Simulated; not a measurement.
Values are calculated unless marked as measured or tabulated.
All-electron atom: Pr in [Xe] 4f3 6s1 7s1 (not the ground configuration).

Code: a radial shooting solver on a logarithmic mesh with Libxc functionals. Model: scalar-relativistic Kohn-Sham, PBE, spin-polarised, spherical densities, point nucleus; open shells are filled with parallel spins first (spin-orbit coupling, left out, can overturn this in heavy ions).

Energy parts (hartree):
total: -9237.2608
kinetic: 9811.2445
electron-nucleus: -22405.7951
Hartree: 3573.0500
exchange-correlation: -215.7603

Orbitals (lengths in bohr, moments of r in powers of bohr; r(90%) holds 90 % of the orbital's charge):
orbital  occ.  eigenvalue (hartree)      <r^2>  r(90%)
1s up       1             -1536.860  0.0007895  0.0435
1s down     1             -1536.860  0.0007895  0.0435
2s up       1             -247.3174    0.01253   0.159
2s down     1             -247.3171    0.01253   0.159
2p up       3             -221.2915    0.01001   0.147
2p down     3             -221.2912    0.01001   0.147
3s up       1             -53.43870    0.08476   0.400
3s down     1             -53.41214    0.08470   0.399
3p up       3             -45.19680    0.08480   0.405
3p down     3             -45.17035    0.08473   0.405
3d up       5             -33.62843    0.07219   0.387
3d down     5             -33.60789    0.07211   0.386
4s up       1             -10.72900     0.4374   0.894
4s down     1             -10.65318     0.4370   0.894
4p up       3              -8.03787     0.4948   0.960
4p down     3              -7.96101     0.4943   0.959
4d up       5              -4.19061     0.6145    1.09
4d down     5              -4.11230     0.6143    1.09
5s up       1              -1.56036      2.544    2.17
5s down     1              -1.50514      2.577    2.18
5p up       3              -0.91150      3.514    2.58
5p down     3              -0.86565      3.562    2.60
6s up       1              -0.20669      18.96    5.95
4f up       3              -0.17420      1.893    2.07
4f down     0              -0.10443      2.087    2.19
6p up       0              -0.10363      35.69    8.46
7s up       1              -0.04956      116.5    14.3

The highest occupied level is 7s up at -1.349 eV. The configuration is held as typed, so some empty levels lie below it. Spin moment in Bohr magnetons: 5. The density falls to 0.001 e/bohr^3 at r = 4.63 bohr. Summed over all electrons, <r^2> = 179.0 bohr^2, which gives a Langevin (diamagnetic) susceptibility term of -142 x 10^-6 cm^3/mol.

Run time: the calculation behind this took 0.24 s of wall time on one thread (processor not recorded).
